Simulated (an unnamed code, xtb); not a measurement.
One start relaxed at several levels (xtb for GFN2-xTB, else the unnamed code in def2-TZVP; the unnamed code runs restricted): C3H9Ga (intended: SMILES CC[CH2][GaH2]), torsions set: C1-C2-C3-Ga4 = -60 deg, H5-C1-C2-C3 = -120 deg, C2-C3-Ga4-H12 = 0 deg.

```xyz
13

C     -1.0776    -0.8937    -0.1547
C      0.4281    -0.8832    -0.2138
C      1.0458     0.2193     0.5805
Ga     0.3788     1.9673    -0.1491
H     -1.3499    -1.8861     0.2835
H     -1.5072    -0.0721     0.4327
H     -1.5193    -0.9376    -1.1883
H      0.7221    -0.7584    -1.2704
H      0.7719    -1.8375     0.2276
H      0.9320     0.1497     1.6603
H      2.1352     0.2152     0.3320
H     -0.6778     1.7356    -1.4355
H     -0.2820     2.9815     0.8953
```
Charge 0, spin multiplicity 1.

Bonds are judged by distance (1.2 times the sum of covalent radii, 1.32 for bridging hydrogen, 1.5 where pieces are held stiffly; atoms across a flat four-ring of two O, N, S or halogen bridges, and doubly bridged s-block atoms, are not joined).

```csv
level,first stationary point,lowering from it (kcal/mol),final structure,point group,C–C bonds (Å),C–Ga bonds (Å),C–H bonds (Å),lowest mode (cm⁻¹),"rough cost (core-s, shared machine)"
GFN2-xTB,minimum,0.0,same bonds,C1,1.522 to 1.532,2.040,1.088 to 1.100,94,-
PBE,minimum,0.0,same bonds,C1,1.529 to 1.533,1.990,1.100 to 1.106,86,500
PBE0,minimum,0.0,same bonds,C1,[?],[?],[?],87,1000
```

Problem. Estimate the withheld PBE0 entries.

Solution. 
- PBE0, C–C bonds (Å): 1.519 to 1.525
- PBE0, C–Ga bonds (Å): 1.977
- PBE0, C–H bonds (Å): 1.092 to 1.099
